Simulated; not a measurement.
Reactions of `CSC(=N)BO`.

Gas-phase electronic energies from the program, PBE0-D4/def2-TZVP geometries. CCSD(T)/CBS adds triple-zeta CCSD(T) − MP2 to the extrapolated MP2 energy (def2 sets, frozen cores). This one scheme is used for every species. One conformer a species, not always the lowest. Close contacts that the SMILES don't draw, and that count in the energies: S···B 2.14 Å in `BCSBO`.

**Question.** Order these by ΔE at CCSD(T)/CBS, lowest first. (Estimate.)
A. `CSC(=N)BO` + `BCS` → `BCSBO` + `CSC=N`
B. `CSC(=N)BO` + NH₃ → `CSC(=N)N` + `BO`
C. `CSC(=N)BO` + H–F → `OBF` + `CSC=N`
D. `CSC(=N)BO` + `[NH2][AlH2]` → `O[BH][AlH2]` + `CSC(=N)N`
E. `CSC(=N)BO` + `OCF` → `OBOCF` + `CSC=N`
F. `CSC(=N)BO` + `BCCN` → `BCCBO` + `CSC(=N)N`
G. `CSC(=N)BO` + H₂ → `CSC=N` + `BO`

**Answer.** C (-135.1 kJ/mol), E (-116.3 kJ/mol), A (-91.7 kJ/mol), F (-31.9 kJ/mol), G (-4.1 kJ/mol), B (+42.1 kJ/mol), D (+183.1 kJ/mol).

Largest T1 diagnostic: 0.015, for `CSC(=N)BO`.

Wall-clock times of runs on species here: PBE0-D4/def2-TZVP vibrational analysis (13 runs), 0.15 s to 3.8 min each. They ran on 2 to 4 threads of various AMD EPYC, Arm Neoverse and Intel Xeon processors (where recorded). Some shared hosts; development build.
